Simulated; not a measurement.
Reaction (formal exchange of groups at the Si–C bond): `[SiH3]CC=S` + `C[O][Ga]([NH2])[Cl]` → `[NH2][Ga]([Cl])[O][SiH3]` + `CCC=S`

Program: an electronic-structure code. Geometries: PBE0-D4/def2-TZVP. ΔE: electronic, gas phase. CBS: MP2 limit from def2 TZ/QZ plus the TZ coupled-cluster correction, frozen cores. DFT in def2-TZVPP. B3LYP here is the variant with VWN-RPA as its local correlation; programs differ in this. For Ga outer-core shells are correlated without core-valence functions, which leaves a few kJ/mol of doubt a bond. Scalar relativity is left out up to krypton. One conformer a species, not always the lowest.

| level | ΔE (eV) |
| --- | --- |
| ωB97M-V | -1.61 |
| B3LYP | -1.59 |
| MP2/CBS(def2) | -1.72 |
| CCSD/CBS(def2) | -1.71 |

(1) What does CCSD(T)/CBS give? (An estimate is asked.)

Largest T1 diagnostic among the species: 0.016.

Results:

(1) The calculation gave: -1.67 eV. The listed levels differ from it by 0.06, 0.08, -0.05, -0.04 eV.

In def2-TZVPP, CCSD(T) changes the Hartree–Fock value by +0.18 eV (the triples alone add +0.04 eV) and MP2 changes it by +0.13 eV. From PBE to PBE0 (25 % exact exchange), in def2-TZVPP and without D4, ΔE moves by −0.11 eV.

CCSD(T)/CBS has its own doubt, a few kJ/mol and more with outer-core shells, so smaller differences from it don't rank the levels.

Wall-clock times of runs on species here (10 atoms): PBE0-D4/def2-TZVPP single point (4 runs), 3.1 to 10 s each on 2 threads; PBE0-D4/def2-TZVP vibrational analysis (3 runs), 63 s to 3.3 min each on 2 threads, plus one NVIDIA H100 GPU for one of the runs. They ran on various AMD EPYC and Arm Neoverse processors (where recorded). Some hosts and some GPUs were shared, so the times are rough. The program was a development build.
